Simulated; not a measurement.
Computed with an electronic-structure code on PBE0-D4/def2-TZVP structures; ΔE is electronic, products minus reactants. CCSD(T)/CBS adds triple-zeta CCSD(T) − MP2 to the extrapolated MP2 energy (def2 sets, frozen cores). DFT in def2-TZVPP. B3LYP here is the variant with VWN-RPA as its local correlation; programs differ in this. One conformer a species, not always the lowest.

`CS[SiH2][SiH3]` + `NN[SiH3]` → `NN([SiH3])[SiH3]` + `CS[SiH3]`  (cleavage of the Si–Si bond)

Task: Is it downhill or uphill in electronic energy at CCSD(T)/CBS, and by how much? (Best estimate.)

Result: the program gave: Downhill: ΔE = -51.6 kJ/mol.

Task: What do these levels give: r2SCAN-D4, PBE0-D4, B3LYP-D4, ωB97M-V, r2SCAN, HF/def2-TZVPP, CCSD/def2-TZVPP, CCSD(T)/def2-TZVPP, HF/def2-QZVPP, MP2/def2-QZVPP, SCS-MP2/def2-QZVPP, CCSD/CBS(def2)? (Estimate.)

Result: Computed: r2SCAN-D4 -43.8, PBE0-D4 -35.0, B3LYP-D4 -49.1, ωB97M-V -53.6, r2SCAN -43.4, HF/def2-TZVPP -61.1, CCSD/def2-TZVPP -54.1, CCSD(T)/def2-TZVPP -53.7, HF/def2-QZVPP -62.6, MP2/def2-QZVPP -60.0, SCS-MP2/def2-QZVPP -62.1, CCSD/CBS(def2) -52.1 kJ/mol.

Largest T1 diagnostic among the species: 0.012.

The D4 term adds −3.3 kJ/mol with B3LYP and −1.6 kJ/mol with PBE0; it sums over pairs of atoms, weighted by their polarisabilities, and B3LYP, whose exchange is more repulsive, gets the larger term. From PBE to PBE0 (25 % exact exchange), in def2-TZVPP and without D4, ΔE moves by −4.4 kJ/mol.

Wall-clock times of runs on species here (9 to 12 atoms): PBE0-D4/def2-TZVPP single point (4 runs), 1.2 to 3.6 s each; B97M-V/def2-TZVPP single point (3 runs), 3.6 to 4.4 s each; MP2/def2-QZVPP single point (4 runs), 6.5 to 23 s each; PBE0-D4/def2-TZVP vibrational analysis (3 runs), 39 to 92 s each. They ran on 2 to 4 threads of various Arm Neoverse and Intel Xeon processors (where recorded). Some hosts were shared, so the times are rough. The program was a development build.
